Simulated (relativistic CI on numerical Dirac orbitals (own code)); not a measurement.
Computed by Dirac-Coulomb-Breit CI, orbitals from a KLI potential per configuration, model QED, unscaled Slater integrals (own radial code, finite nucleus).

CI space (outside the closed core 1s2): 2s²2p⁶, 2s²2p⁵3s, 2s²2p⁵3p, 2s²2p⁵3d, 2s2p⁶3s, 2s2p⁶3p, 2s²2p⁵4s, 2s2p⁶3d, 2s²2p⁵4p, 2s²2p⁵4d, 2s²2p⁵4f, 2s²2p⁴3s², 2s²2p⁴3s3p, 2s²2p⁵5s, 2s²2p⁴3s3d, 2s²2p⁵5p, 2s²2p⁴3p², 2s²2p⁵5d, 2s²2p⁵5f, 2s²2p⁵5g, 2s²2p⁴3p3d, 2s2p⁶4s, 2s2p⁵3s², 2s²2p⁴3d², 2s2p⁶4p, 2s2p⁶4d, 2s2p⁶4f, 2s2p⁵3s3p, 2s2p⁵3s3d, 2s2p⁵3p², 2s2p⁵3p3d, 2s2p⁶5s, 2s2p⁶5p, 2s2p⁶5d, 2s2p⁶5f, 2s2p⁶5g. Levels of other configurations are missing.

At this charge energies of transitions that change n are usually good to better than 1 %, and those within a shell (Δn = 0) to a few per cent.

Outline of the computed level scheme of Fm XCI. Lowest level of each configuration: 2s²2p⁶ ¹S0 at 0.0 eV; 2s²2p⁵3s ³P°2 at 15027.6 eV; 2s²2p⁵3p ³D2 at 15275.0 eV; 2s²2p⁵3d ³P°0 at 17186.2 eV; 2s2p⁶3s ³S1 at 21783.6 eV; 2s2p⁶3p ³P°1 at 22031.0 eV; 2s²2p⁵4s ³P°2 at 22097.9 eV; 2s²2p⁵4p ³D2 at 22197.9 eV; 2s²2p⁵4d ³P°0 at 22974.3 eV.

Some strong electric-dipole decays among the lowest 44 levels: 2s²2p⁵3d ¹P°1 → 2s²2p⁶ ¹S0 (9.8e+15 s⁻¹); 2s2p⁶3p ³P°1 → 2s²2p⁶ ¹S0 (2.1e+15 s⁻¹); 2s²2p⁵3s ¹P°1 → 2s²2p⁶ ¹S0 (7.5e+14 s⁻¹); 2s²2p⁵3d ³P°1 → 2s²2p⁶ ¹S0 (6.8e+14 s⁻¹); 2s2p⁶3p ³P°0 → 2s²2p⁵3p ³P1 (5.0e+14 s⁻¹); 2s²2p⁵4d ³F°4 → 2s²2p⁵3p ³D3 (4.7e+14 s⁻¹); 2s2p⁶3s ¹S0 → 2s²2p⁵3s ¹P°1 (4.7e+14 s⁻¹); 2s²2p⁵4d ¹P°1 → 2s²2p⁶ ¹S0 (4.6e+14 s⁻¹).

LS names give the leading component of a level, which can be under half, so a name can repeat, a term be missing and a line seem to break the LS rules.

The run behind this took 2.3 s (wall time) on one thread (processor not recorded).
